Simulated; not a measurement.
PBE against PBE0 for [Mo(O)Cl3]+. Each level is taken at its own relaxed geometries (where no basis is named, def2-TZVP with def2 ECPs; DFT functionals carry a dispersion term only where D3 is named).

The structure compared is the lowest at PBE0 among those that both levels reach and that pass the checks made (modes over 15 cm⁻¹, clear bonding, no singlet with degenerate open orbitals and, where defined, T1 under 0.022 for singlets or 0.03 for open shells and <S²> within 0.1 of the pure value). Its geometry at PBE0:

```xyz
5

Mo     0.0581    -0.0256    -0.0272
O      1.4304    -0.6255    -0.6723
Cl     0.5706     0.9103     1.8586
Cl    -0.7487     1.4208    -1.4241
Cl    -1.3104    -1.6800     0.2650
```
Charge +1, spin multiplicity 1.

```json
[
 {"quantity": "mean Cl–Mo bond of the singlet (Å)", "PBE": "___", "r2SCAN": "2.176", "B3LYP (VWN5)": "2.187", "PBE0": "2.167"},
 {"quantity": "mean O–Mo bond of the singlet (Å)", "PBE": "___", "r2SCAN": "1.647", "B3LYP (VWN5)": "1.645", "PBE0": "1.631"},
 {"quantity": "highest mode of the singlet (cm⁻¹)", "PBE": "___", "r2SCAN": "1090", "B3LYP (VWN5)": "1095", "PBE0": "1129"},
 {"quantity": "harmonic zero-point energy of the singlet (kcal/mol)", "PBE": "___", "r2SCAN": "4.98", "B3LYP (VWN5)": "4.95", "PBE0": "5.09"}
]
```

Estimate the withheld PBE values from the levels shown.


- mean Cl–Mo bond of the singlet (Å), PBE: 2.186
- mean O–Mo bond of the singlet (Å), PBE: 1.660
- highest mode of the singlet (cm⁻¹), PBE: 1051
- harmonic zero-point energy of the singlet (kcal/mol), PBE: 4.82

PBE − PBE0: mean Cl–Mo bond of the singlet (Å) +0.020; mean O–Mo bond of the singlet (Å) +0.029; highest mode of the singlet (cm⁻¹) -78; harmonic zero-point energy of the singlet (kcal/mol) -0.27.

Singlets are unrestricted at PBE, r2SCAN, B3LYP (VWN5), PBE0. Only some starts were tried; other isomers or loose complexes may lie lower. Multiplicity 3 is left out (borderline bonding at PBE0). Modes are matched by rank, not by symmetry. 

PBE0 is itself an approximate functional, so these are differences between two approximations. Differences are taken before rounding.
Like structures have the same bonds, angles within 12° and torsions within 30°; open shells and d-metal species must also agree within 0.045 Å and 12 % in the top mode, and such a diatomic may not be both longer by over 0.015 Å and stiffer by over 3 % at one level, to screen out the grossest mismatches of electronic state.
Spin–orbit coupling is left out, which matters for heavy atoms.
Bonds are judged by distance (1.2 times the sum of covalent radii, 1.32 for bridging hydrogen, 1.5 where pieces are held stiffly; atoms across a flat four-ring of two O, N, S or halogen bridges, and doubly bridged s-block atoms, are not joined).
